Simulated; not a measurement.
These are the eigenvalues of the occupied orbitals of an atom or ion with whole-number occupations (hartree). All-electron calculation, scalar-relativistic Kohn-Sham, OLYP, spin-polarised, spherical densities, finite nucleus; Fermi nuclear charge, rms radius of each element as measured or else 0.836 A^(1/3) + 0.57 fm. Program: a radial shooting solver on a logarithmic mesh with Libxc functionals.

| orbital | eigenvalue |
|---|---|
| 1s up | -3827.385 |
| 1s down | -3827.384 |
| 2s up | -704.9985 |
| 2s down | -704.9849 |
| 2p up | -594.6722 |
| 2p down | -594.6605 |
| 3s up | -176.0155 |
| 3s down | -176.0087 |
| 3p up | -145.0005 |
| 3p down | -144.9931 |
| 3d up | -116.1851 |
| 3d down | -116.1741 |
| 4s up | -44.24281 |
| 4s down | -44.23033 |
| 4p up | -34.08182 |
| 4p down | -34.06998 |
| 4d up | -23.21597 |
| 4d down | -23.20193 |
| 4f up | -11.46090 |
| 4f down | -11.44462 |
| 5s up | -10.25186 |
| 5s down | -10.18530 |
| 5p up | -7.17745 |
| 5p down | -7.10150 |
| 5d up | -3.77484 |
| 5d down | -3.69789 |
| 6s up | -2.20181 |
| 6s down | -2.17614 |
| 6p up | -1.40819 |
| 6p down | -1.39703 |
| 7s up | -0.58412 |
| 7s down | -0.58030 |

Which element is it, and in what charge state? The configuration may be excited. Open shells, if any, are filled with parallel spins first.

Answer. Z = 88, radium, charge +2: Ra2+ in [Xe] 4f14 5d8 6s2 6p6 7s2. The list shows which subshells hold electrons but not how many an open one holds; the 1s level, -3827.4 hartree, gives Z - s = 87.5 by -(Z - s)^2/2, which with screening and relativity narrows Z to a few neighbours, and the depths of the outer levels then fix element, charge and occupations together.

The run behind this took 0.29 s (wall time) on one thread of Arm Neoverse V2. The host was shared with other jobs, which can slow a run.
